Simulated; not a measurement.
All-electron atom: O in [He] 2s1.75 2p4 3p0.25 (fractional occupations, a model configuration). All-electron calculation, non-relativistic Kohn-Sham, SOGGA, spin-polarised, spherical densities, point nucleus; open shells are filled with parallel spins first. Program: a radial shooting solver on a logarithmic mesh with Libxc functionals.

Radial electron density D(r) = 4 pi r^2 rho(r):

```
   r/bohr * D(r) (the largest magnitude, 8.49, reaches the edge; | marks zero)
  0.02162 |       *
  0.02497 |          *
  0.02861 |            *
  0.03278 |               *
  0.03785 |                   *
  0.04337 |                       *
  0.04969 |                           *
  0.05692 |                                *
  0.06574 |                                     *
  0.07532 |                                          *
  0.08629 |                                               *
  0.09886 |                                                  *
   0.1142 |                                                     *
   0.1308 |                                                      *
   0.1499 |                                                     *
   0.1717 |                                                  *
   0.1983 |                                             *
   0.2272 |                                       *
   0.2603 |                                 *
   0.3006 |                          *
   0.3444 |                      *
   0.3945 |                    *
    0.452 |                    *
    0.522 |                      *
   0.5981 |                         *
   0.6852 |                           *
    0.785 |                             *
   0.9066 |                             *
    1.039 |                           *
     1.19 |                       *
    1.374 |                  *
    1.575 |             *
    1.804 |         *
    2.067 |     *
    2.387 |  *
    2.735 | *
    3.133 |*
    3.589 *
    4.145 *
    4.749 *
    5.441 *
    6.234 *
    7.199 *
    8.248 *
    9.449 *
    10.91 *
     12.5 *
    14.32 *
    16.41 *
    18.95 *
    21.71 *
    24.88 *
     28.5 *
```

D(r) has 3 maxima, at r = 0.131, 0.830, 10.2 bohr, and minima at 0.424, 5.44 bohr, inside which lie 2.21, 7.76 electrons.

Run time: the calculation behind this took 0.23 s on one thread (processor not recorded).
